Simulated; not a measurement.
Values are calculated unless marked as measured or tabulated.
Question: The rutherfordium ion Rf6+, configuration [Rn] 5f12 (the NIST ground configuration). Code: a radial shooting solver on a logarithmic mesh with Libxc functionals. Model: Dirac Kohn-Sham, Slater X-alpha with alpha = 0.667, spin-unpolarised, spherical densities, point nucleus; open shells fill j = l - 1/2 first.

Spin-orbit splittings of the eigenvalues, e(l+1/2) - e(l-1/2), with zeta = 2 splitting/(2l+1) and mean radii in bohr:

shell  occ.  splitting (eV)  zeta (eV)  <r> j=l-1/2  <r> j=l+1/2
2p        6            7203       4802      0.03661      0.04865
3p        6            1712       1142       0.1130       0.1345
3d       10           317.2      126.9       0.1151       0.1211
4p        6           473.3      315.5       0.2575       0.2979
4d       10           81.62      32.65       0.2905       0.3018
4f       14           23.20      6.630       0.2827       0.2880
5p        6           128.1      85.39       0.5378       0.6208
5d       10               ?          ?       0.6695       0.6965
5f       12           3.280     0.9370       0.8782       0.8992
6p        6           24.07      16.04        1.202        1.412

Estimate the 5d splitting.

Answer: 18.78 eV (zeta = 7.512 eV).

Run time: the calculation behind this took 0.2 s on one thread (processor not recorded).
